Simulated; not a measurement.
The numbers below are computed, except where a source is named.
Lr39+, configuration [Kr] 4d10 4f14 5s2 5p2 (the NIST ground configuration).

Code: a radial shooting solver on a logarithmic mesh with Libxc functionals. Model: scalar-relativistic Kohn-Sham, r2SCAN, spin-polarised, spherical densities, finite nucleus; open shells are filled with parallel spins first (spin-orbit coupling, left out, can overturn this in heavy ions); meta-GGA in the generalised Kohn-Sham scheme; Fermi nuclear charge, rms radius 5.95 fm (estimated from 0.836 A^(1/3) + 0.57 fm).

Energy parts (hartree):
part                       energy
total                 -36731.3288
kinetic                45838.9715
electron-nucleus      -92053.4275
Hartree                10009.4757
exchange-correlation    -526.3485

Orbitals (lengths in bohr, moments of r in powers of bohr; <r^-3> diverges for s and p1/2; r(max) is where P^2 peaks):
orbital  occ.  eigenvalue (hartree)  <r^-3>      <r^2>    r(max)       <r^4>
1s up       1             -5706.479       -  0.0001868  0.006490   1.045e-07
1s down     1             -5706.424       -  0.0001868  0.006490   1.045e-07
2s up       1             -1158.212       -   0.002745   0.04013  0.00001343
2s down     1             -1158.197       -   0.002745   0.04013  0.00001343
2p up       3             -927.6668   78230   0.002638   0.03565  0.00001402
2p down     3             -927.6350   78220   0.002639   0.03565  0.00001402
3s up       1             -339.1074       -    0.01760    0.1146   0.0004691
3s down     1             -339.0865       -    0.01760    0.1146   0.0004691
3p up       3             -276.4243   19980    0.01989    0.1203   0.0006190
3p down     3             -276.4006   19980    0.01989    0.1203   0.0006189
3d up       5             -231.4471    1968    0.01675   0.09905   0.0004864
3d down     5             -231.4207    1967    0.01675   0.09906   0.0004863
4s up       1             -126.0382       -    0.07821    0.2529    0.008671
4s down     1             -125.9877       -    0.07822    0.2530    0.008666
4p up       3             -105.3435    5725    0.09364    0.2753     0.01260
4p down     3             -105.2969    5722    0.09356    0.2754     0.01256
4d up       5             -87.93697   532.3    0.09949    0.2767     0.01482
4d down     5             -87.88253   532.7    0.09929    0.2767     0.01473
4f up       7             -70.96340   126.1    0.08972    0.2340     0.01328
4f down     7             -70.90661   126.3    0.08945    0.2340     0.01316
5s up       1             -61.64191       -     0.2752    0.4939      0.1021
5s down     1             -61.27439       -     0.2736    0.4926      0.1011
5p up       2             -53.83676    1972     0.3288    0.5422      0.1462
5p down     0             -53.43815    1983     0.3284    0.5416      0.1461

The highest occupied level is 5p up at -1465.0 eV. The spin density at the nucleus is -279.4 e/bohr^3 (1s -96.1, 2s 52.4, 3s 71.5, 4s 67.9, 5s -375.0).

Time and hardware: the calculation behind this took 0.24 s (wall time) on one thread (processor not recorded).
